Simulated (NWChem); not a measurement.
# BNH₆; SMILES of its parts B.N

```xyz
8

B      0.0000     0.0000     0.9161
H      0.8345     0.8345     1.2417
H     -1.1400     0.3055     1.2417
H      0.3055    -1.1400     1.2417
N      0.0000     0.0000    -0.7196
H      0.9188    -0.2462    -1.0894
H     -0.2462     0.9188    -1.0894
H     -0.6726    -0.6726    -1.0894
```
Atoms are numbered in this order, from 1.

All runs: NWChem. Pople sets run with spherical d functions. Coordinates come from a PBE0/def2-SVP optimisation. B3LYP is NWChem's, with the RPA form of VWN correlation.

Problem. Order these by “highest occupied level (eV)”, lowest first: B3LYP/6-311++G**; B3LYP/3-21G; B3LYP/STO-3G.

Solution. B3LYP/6-311++G** (-7.57), B3LYP/3-21G (-7.15), B3LYP/STO-3G (-5.36)
